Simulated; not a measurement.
Reaction (hydrogenolysis of a C–O bond): `O=C([SeH])O[SiH3]` + H₂ → `O=C[SeH]` + silanol

Program: an electronic-structure code. Geometries: PBE0-D4/def2-TZVP. ΔE: electronic, gas phase. CCSD(T)/CBS adds triple-zeta CCSD(T) − MP2 to the extrapolated MP2 energy (def2 sets, frozen cores). This one scheme is used for every species. Functionals use def2-TZVPP. B3LYP here is the variant with VWN-RPA as its local correlation; programs differ in this. For Se outer-core shells are correlated without core-valence functions, which leaves a few kJ/mol of doubt a bond. Scalar relativity is left out up to krypton. One conformer a species, not always the lowest.

| level | ΔE (kJ/mol) | difference from CCSD(T)/CBS |
| --- | --- | --- |
| PBE-D4 | -5.7 | 6.1 |
| r2SCAN-D4 | -3.5 | 8.3 |
| ωB97X-V | -3.2 | 8.6 |
| PBE0 | -13.8 | -2.0 |
| B3LYP | -20.2 | -8.4 |
| MP2/def2-TZVPP | -5.3 | 6.5 |
| CCSD/def2-TZVPP | -14.8 | -3.0 |
| MP2/def2-QZVPP | -6.8 | 5.0 |
| MP2/CBS(def2) | -7.6 | 4.2 |
| CCSD/CBS(def2) | -17.1 | -5.3 |
| CCSD(T)/CBS | -11.8 | 0 |

Largest T1 diagnostic among the species: 0.015.

The D4 term adds +12.4 kJ/mol with B3LYP and +6.8 kJ/mol with PBE0; it sums over pairs of atoms, weighted by their polarisabilities, and B3LYP, whose exchange is more repulsive, gets the larger term. In def2-TZVPP, CCSD(T) changes the Hartree–Fock value by +13.5 kJ/mol (the triples alone add +5.2 kJ/mol) and MP2 changes it by +17.7 kJ/mol.

CCSD(T)/CBS has its own doubt, a few kJ/mol and more with outer-core shells, so smaller differences from it don't rank the levels.

Wall-clock times of runs on species here (2 to 9 atoms): CCSD(T)/def2-QZVPP single point, 0.15 s on 2 threads; r2SCAN-D4/def2-TZVPP single point (4 runs), 0.2 to 9 s each on 2 to 4 threads; PBE0-D4/def2-TZVP relaxation (4 runs), 0.15 to 65 s each on 2 to 4 threads; PBE0-D4/def2-TZVP vibrational analysis (3 runs), 0.15 to 69 s each on 2 threads. The processor was Arm Neoverse N1 (where recorded). Some hosts were shared with other jobs. The program was a development build.
